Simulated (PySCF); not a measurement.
**How the electrostatic solvation energy scales with the dielectric constant**

System: chloroform (CHCl$_{3}$), singlet, geometry from GFN2-xTB. Level: B3LYP/cc-pVDZ run with PySCF. Sums are taken with unrounded values, so a last digit can differ.

IEF-PCM at a fixed geometry gives E(solvent) - E(gas) = -2.45 kcal/mol in dimethylsulfoxide (ε = 46.826). Other solvents: dichloromethane (ε = 8.93), toluene (ε = 2.3741).

**Question.** Estimate the other solvents by scaling with f(ε) = (ε - 1)/(2ε + 1) (Onsager, for a dipole).

**Answer.** f = 0.4842 for dimethylsulfoxide; each estimate is -2.45 × f(ε)/0.4842.
| solvent | f(ε) | estimate (kcal/mol) | IEF-PCM run (kcal/mol) |
|---|---|---|---|
| dichloromethane | 0.4205 | -2.13 | -2.07 |
| toluene | 0.2390 | -1.21 | -1.10 |
The scaling leaves out higher multipoles, the cavity's shape and the solute's polarisation. Cavity and dispersion terms are in neither column.
